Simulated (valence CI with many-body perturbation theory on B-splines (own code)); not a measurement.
The numbers below are computed, except where a source is named.
# A CI+MBPT run for Rg LXXVIII

Method: relativistic CI+MBPT: six valence electrons over a frozen Dirac-Fock core [Ar] 3d10, a basis of 9 s, 9 p, 8 d, 6 f, 3 g, 1 h functions for each j, with the one-electron correlation potential Σ1 (screened to all orders), the two-electron term Σ2, the three-electron term Σ3, Breit, model QED; selected single and double excitations, second order for the rest, scaled by the run's own slope (own B-spline code, finite nucleus).

Command, and the settings that its task file holds:

```sh
python run_cv.py task.json out
```

```
atom Rg  Z=111  mass_number=282  rms_radius_fm=6.0522
core [Ar] 3d10
valence 4s2 4p4
avg = 1
basis = M
breit = 1
cap = 60000
capref = 1200
cscale = 1
de = 0.0
dress = 0
eps = 2e-08
extrap = 1
h = 0.27
hh = 1
l2 = 3
lcore = 6
maxit = 60
n2 = 5
natural = 1
nlev = 35
nno = [5, 5, 5, 4, 2, 1]
nroot = 26
nsp = [4, 4, 3, 2, 1, 0]
pt2 = 1
qed = 1
rpa = 1
s1 = 1
s2 = 1
s3 = 1
screen = 1
tol = 2e-05
whole = 1
```

It took 12 min on 1 thread of Intel(R) Xeon(R) Processor @ 2.30GHz (shared host).

Log. The first blocks belong to the next ion, which gives the ionisation energy. Fields: 2J, parity (1 odd), roots, reference size, generating configurations, candidates as configurations/state functions, variational space P, stored matrix elements, Davidson steps; e2 is the range of second-order energies in hartree. The first line gives the box (bohr), its intervals, the orbitals and the steps of their self-consistent field. Window is the range of levels sought, series limit the energy at which the first omitted orbital would enter, core excitation an estimate of the first excitation out of the core, left out the lowest levels not solved, and shifts from estimates the range by which levels moved from their first estimate, all in cm⁻¹.

```
rmax 1.9 intervals 55 orbitals 63 references ['4s2 4p4', '4s2 4p3 4d', '4s 4p5', '4s2 4p3 4f', '4s2 4p2 4d2'] scf 4 t 2.6
2J=3 par=1 roots 2 ref 38 generators 2 cand 6155/25893 P 1626/5995 nnz 5.2e+06 it 5
2J=3 par=1 roots 2 ref 38 generators 9 cand 19755/199749 P 3801/16790 nnz 3.5e+07 it 5
   second order: generators 15 cand 30272/360764 e2 -0.00010 -0.00005
reference levels 532, estimated 117, window 9219275 1/cm; series limit 31710879, core excitation 31891929
2J=4 par=0 roots 8 ref 56 generators 12 cand 41143/705778 P 2344/11963 nnz 9e+06 it 5
2J=4 par=0 roots 8 ref 56 generators 29 cand 78656/2290674 P 8155/59992 nnz 1.5e+08 it 6
   second order: generators 55 cand 98962/3120895 e2 -0.00524 -0.00081
2J=0 par=0 roots 4 ref 19 generators 9 cand 33669/158822 P 4882/11992 nnz 7e+06 it 5
2J=0 par=0 roots 4 ref 19 generators 20 cand 59936/414947 P 11792/37085 nnz 5.8e+07 it 5
   second order: generators 37 cand 70999/595709 e2 -0.00035 -0.00004
2J=4 par=1 roots 8 ref 62 generators 9 cand 36113/590789 P 1966/11992 nnz 1.1e+07 it 8
2J=4 par=1 roots 8 ref 62 generators 25 cand 71656/1890210 P 7177/59938 nnz 1.8e+08 it 10
   second order: generators 50 cand 101892/3509753 e2 -0.00337 -0.00167
2J=0 par=1 roots 3 ref 18 generators 5 cand 22217/117847 P 4134/11989 nnz 9.2e+06 it 5
2J=0 par=1 roots 3 ref 18 generators 15 cand 48432/342315 P 9976/34489 nnz 6.8e+07 it 6
   second order: generators 31 cand 75572/735395 e2 -0.00024 -0.00007
2J=2 par=1 roots 6 ref 47 generators 9 cand 34493/378683 P 2364/11995 nnz 1e+07 it 5
2J=2 par=1 roots 6 ref 47 generators 21 cand 56510/968852 P 8608/59994 nnz 1.9e+08 it 7
   second order: generators 42 cand 87251/2002611 e2 -0.00124 -0.00056
2J=6 par=1 roots 6 ref 65 generators 8 cand 31703/534717 P 1959/11996 nnz 1.1e+07 it 8
2J=6 par=1 roots 6 ref 65 generators 24 cand 70889/2248335 P 6708/59997 nnz 1.9e+08 it 10
   second order: generators 42 cand 91312/3795637 e2 -0.00322 -0.00141
2J=8 par=1 roots 5 ref 56 generators 8 cand 33726/722366 P 2041/11998 nnz 9.5e+06 it 5
2J=8 par=1 roots 5 ref 56 generators 18 cand 61313/2044038 P 6826/60000 nnz 1.8e+08 it 5
   second order: generators 43 cand 92930/4174799 e2 -0.00336 -0.00216
2J=6 par=0 roots 4 ref 45 generators 7 cand 33310/657418 P 1758/12000 nnz 1.1e+07 it 5
2J=6 par=0 roots 4 ref 45 generators 18 cand 64683/2300830 P 6208/60000 nnz 2e+08 it 6
   second order: generators 37 cand 86693/3225983 e2 -0.00372 -0.00199
2J=8 par=0 roots 5 ref 35 generators 8 cand 35332/660681 P 2157/11998 nnz 9.3e+06 it 5
2J=8 par=0 roots 5 ref 35 generators 18 cand 62091/2173253 P 7115/59974 nnz 1.8e+08 it 7
   second order: generators 41 cand 90126/3213246 e2 -0.00371 -0.00154
2J=2 par=0 roots 4 ref 37 generators 8 cand 34509/445016 P 2284/11973 nnz 9.6e+06 it 5
2J=2 par=0 roots 4 ref 37 generators 19 cand 61922/1208414 P 8141/60000 nnz 1.9e+08 it 7
   second order: generators 38 cand 86099/1783840 e2 -0.00142 -0.00038
2J=10 par=0 roots 2 ref 15 generators 5 cand 25625/541560 P 1708/12000 nnz 1.4e+07 it 5
2J=10 par=0 roots 2 ref 15 generators 11 cand 43986/1341338 P 5126/52214 nnz 2.3e+08 it 6
   second order: generators 22 cand 64800/2227531 e2 -0.00152 -0.00076
2J=10 par=1 roots 2 ref 39 generators 5 cand 27100/537551 P 1922/11997 nnz 1.2e+07 it 5
2J=10 par=1 roots 2 ref 39 generators 11 cand 48647/1437728 P 5973/57114 nnz 2.7e+08 it 6
   second order: generators 29 cand 78247/3358786 e2 -0.00099 -0.00055
left out: unestimated 12451587, estimated 9934392, shifts from estimates -135 to 109
operators 2.5
```

The Davidson iterations converged.

No measured spectrum was set against this ion. As an estimate, large intervals hold to a few tenths of a per cent, small ones and those within an open d or f shell to about a per cent. Among the levels kept, up to 740 cm⁻¹ of a level comes from second order outside the variational space, and about a tenth of that is noise between levels of different J, which matters for small intervals. The start configuration was taken from a lighter ion of the sequence.

* Valence energy: -1602.372 hartree
* Ionisation energy: 6342.6 eV
* Reference configurations for the orbitals: 4s2 4p4, 4s2 4p3 4d, 4s 4p5, 4s2 4p3 4f, 4s2 4p2 4d2
* Radial orbitals: 63
* Box radius: 1.915 bohr
* Largest variational space: 60000
* Lowest levels: (4s^2 4p1/2^2 4p3/2^2) J=2 0.000, (4s^2 4p1/2^2 4p3/2^2) J=0 1.162, (4s^2 4p1/2^2 4p3/2 4d3/2) J=2 21.659, (4s^2 4p1/2^2 4p3/2 4d3/2) J=0 22.066, (4s^2 4p1/2^2 4p3/2 4d3/2) J=1 22.194, (4s^2 4p1/2^2 4p3/2 4d3/2) J=3 22.212, (4s^2 4p1/2^2 4p3/2 4d5/2) J=4 33.676, (4s^2 4p1/2^2 4p3/2 4d5/2) J=2 34.341, (4s^2 4p1/2^2 4p3/2 4d5/2) J=3 35.599, (4s^2 4p1/2^2 4p3/2 4d5/2) J=1 36.132, (4s^2 4p1/2^2 4d3/2^2) J=2 43.754, (4s^2 4p1/2^2 4d3/2^2) J=0 45.008, (4s^2 4p1/2^2 4d3/2 4d5/2) J=3 56.175, (4s^2 4p1/2^2 4d3/2 4d5/2) J=4 56.377 Ry

Levels are named by their leading jj configuration (3d3/2^4 stands for four electrons in 3d with j = 3/2), which in mixed levels can hold well under half, so a name can repeat and another be missing.
